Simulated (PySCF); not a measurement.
The PySCF input:
```python
from pyscf import gto, scf, mcscf, mrpt
import numpy

mol = gto.Mole()
mol.atom = '''
    B    -0.525490   -0.325784    0.295875
    H    -1.777442   -1.101948    1.000780
    S     1.141308   -0.596122    0.868540
    H     0.859654   -1.465312    1.832227
    S    -0.808981    0.802153   -1.055656
    H    -2.129700    0.677930   -1.117133
'''
mol.basis = 'def2-svp'
mol.charge = 0
mol.spin = 0
mol.verbose = 3
mol.build()

mf = scf.RHF(mol)
mf.kernel()
mc = mcscf.CASCI(mf, 5, 6)
mc.fix_spin_(ss=0.0)
mc.kernel()
occ = numpy.linalg.eigvalsh(mc.fcisolver.make_rdm1(mc.ci, mc.ncas, mc.nelecas))[::-1]
ss = mc.fcisolver.spin_square(mc.ci, mc.ncas, mc.nelecas)[0]
print('natural occupations', occ.round(4), ' <S^2>', round(ss, 4))
e2 = mrpt.NEVPT(mc).kernel()
print('E(NEVPT2) = %.10f' % (mc.e_tot + e2))
```

Task: Give the SCF-reference Mulliken (on the basis functions themselves) charges in atom order at the level CASCI(6,5)+NEVPT2/def2-SVP run with PySCF.

Result: B1 0.10, H2 -0.05, S3 -0.11, H4 0.09, S5 -0.11, H6 0.09

Task: Give the NEVPT2 correction at the level CASCI(6,5)+NEVPT2/def2-SVP.

Result: -0.3722 Eh

Task: Give the SCF-reference HOMO energy at the level CASCI(6,5)+NEVPT2/def2-SVP.

Result: -10.23 eV

Task: What is the computed SCF-reference HOMO-LUMO gap (CASCI(6,5)+NEVPT2/def2-SVP)?

Result: 13.03 eV
